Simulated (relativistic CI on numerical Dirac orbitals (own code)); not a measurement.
Level scheme of Th4+

These numbers are calculated, not measured: Dirac-Coulomb-Breit CI, KLI orbitals optimised for each configuration, model QED (radiative potential, 1s self-energy scaled to tabulated hydrogen-like ionisation energies), valence Slater integrals scaled by 0.85, P86 correlation energy added to each configuration (own radial code, finite nucleus).

CI space (outside the closed core [Xe] 4f14 5d10): 6s2 6p6, 6s2 6p5 6d, 6s2 6p5 5f, 6s2 6p5 6f, 6s2 6p5 7s, 6s 6p6 6d, 6s2 6p5 7p, 6s2 6p5 7d, 6s2 6p5 8s, 6s 6p6 6f, 6s2 6p5 8p, 6s 6p6 5f, 6s2 6p5 7f, 6s2 6p5 8d, 6s2 6p5 9s, 6s2 6p5 5g, 6s2 6p5 9p, 6s 6p6 7s, 6s 6p6 7p, 6p6 5f2, 6p5 5f2 6d, 6p5 5f3, 6p5 5f2 6f, 6p5 5f2 7s, 6p5 5f2 7p, 6p6 6d2, 6p5 6d3, 6p5 5f 6d2, 6p5 6d2 6f, 6p5 6d2 7s, 6p5 6d2 7p, 6p6 6f2, 6p5 6d 6f2, 6p5 5f 6f2, 6p5 6f3, 6p5 6f2 7s, 6p5 6f2 7p. Double excitations out of closed p, d and f shells are left out; levels of such configurations are missing from the list, as are those of other unlisted configurations, and high levels can miss mixing partners. These lack a partner that the ground configuration has and come out too high: 6s2 6p5 7d, 6s2 6p5 8s, 6s2 6p5 8p, 6s2 6p5 7f, 6s2 6p5 8d.

```
No.  Configuration  Term  J  E (cm⁻¹)    %  Landé g  Lifetime (s)
  1        6s2 6p6    1S  0         0  100                       
  2     6s2 6p5 5f    3D  1    138048  100    0.498      3.36e+03
  3     6s2 6p5 5f    3D  2    142974   83    1.085      1.74e-03
  4     6s2 6p5 5f    3G  4    146327   60    1.040              
  5     6s2 6p5 5f    3G  5    147141  100    1.200      1.43e+02
  6     6s2 6p5 5f    3D  3    149695   48    1.182      1.99e-01
  7     6s2 6p5 5f    1F  3    152593   54    0.971      4.52e-01
  8     6s2 6p5 5f    3F  4    157508   66    1.166      1.44e-01
  9     6s2 6p5 5f    1D  2    161928   55    0.868      2.32e-05
 10     6s2 6p5 6d   3P°  0    162270  100                       
 11     6s2 6p5 6d   3P°  1    166152   84    1.347      2.08e-08
 12     6s2 6p5 6d   3F°  3    172308   61    1.086              
 13     6s2 6p5 6d   3P°  2    172913   46    1.295              
 14     6s2 6p5 6d   3F°  4    173295  100    1.250              
 15     6s2 6p5 6d   1D°  2    177731   58    1.005              
 16     6s2 6p5 6d   3D°  3    183908   64    1.216              
 17     6s2 6p5 6d   3D°  1    199688   40    0.875      1.07e-10
 18     6s2 6p5 7s   3P°  2    201894   97    1.493      1.12e-07
 19     6s2 6p5 7s   1P°  1    207155   46    1.071      3.57e-11
 20     6s2 6p5 5f    3G  3    212335   65    0.844      2.26e-06
 21     6s2 6p5 5f    3D  3    216686   41    1.168      2.42e-07
 22     6s2 6p5 5f    3G  4    219374   35    1.093      1.08e-06
 23     6s2 6p5 5f    1D  2    222643   44    0.878      2.63e-07
 24     6s2 6p5 6d   3F°  2    239826   69    0.780      1.78e-08
 25     6s2 6p5 7p    3S  1    243176   48    1.670      3.91e-10
 26     6s2 6p5 7p    3D  2    245215   51    1.153      4.22e-10
 27     6s2 6p5 6d   3D°  2    247246   41    1.261      1.78e-08
 28     6s2 6p5 6d   3F°  3    248901   37    1.115      1.54e-08
 29     6s2 6p5 7p    3D  3    258928  100    1.334      2.69e-10
 30     6s2 6p5 7p    1P  1    259250   59    1.194      2.99e-10
 31     6s2 6p5 6d   1P°  1    260766   59    0.887      1.31e-11
 32     6s2 6p5 7p    3P  2    262421   69    1.344      2.92e-10
 33     6s2 6p5 7p    1S  0    267425   60               3.64e-10
 34     6s2 6p5 7s   3P°  0    272435   99               5.80e-08
 35     6s2 6p5 7s   3P°  1    273862   64    1.321      1.98e-10
 36     6s2 6p5 7p    3D  1    312699   45    0.601      2.12e-10
 37     6s2 6p5 7d   3P°  0    313382  100               3.59e-10
 38     6s2 6p5 7d   3P°  1    314691   78    1.286      3.64e-10
 39     6s2 6p5 7d   3F°  3    315835   54    1.064      3.66e-10
 40     6s2 6p5 7d   3D°  2    316709   56    1.233      3.84e-10
 41     6s2 6p5 7d   3F°  4    317188  100    1.250      4.74e-10
 42     6s2 6p5 6f    3D  2    318077   72    1.117      1.23e-10
 43     6s2 6p5 7d   1D°  2    318347   60    1.073      4.38e-10
 44     6s2 6p5 6f    3G  4    319796   50    1.027      1.04e-10
 45     6s2 6p5 7d   3D°  3    319920   71    1.240      4.78e-10
```

Energies count from the lowest computed level; ° marks odd parity; lifetimes are radiative, by E1, M1, E2, M2, E3 decay to levels of this space only; some are left blank where a channel outside the calculation adds to the decay or the decay crosses a small, uncertain gap.

The mean weight of the leading LS term, summed over parents, in these 45 levels is 66 %, and that of the leading jj configuration (from the same eigenvectors) 88 %, so jj coupling describes them better and the LS labels are nominal.

At this charge configurations can still be misplaced by up to about 7 % of their energy. Levels and lines within the n = 5 or 6 shells can be off by up to 10 % or somewhat more, and those that change n by about 2 %, since core polarisation is missing. Levels that differ in their count of f electrons can be misplaced by several ten thousand cm⁻¹, since the correlation energy of f electrons is missing or only estimated; rates across such gaps can be off by orders of magnitude.

LS names give the leading component of a level, which can be under half, so a name can repeat, a term be missing and a line seem to break the LS rules.

Cost: the run behind this took 10 s on one thread of AMD EPYC 7R43 (Zen 3). The host was shared with other jobs, which can slow a run.
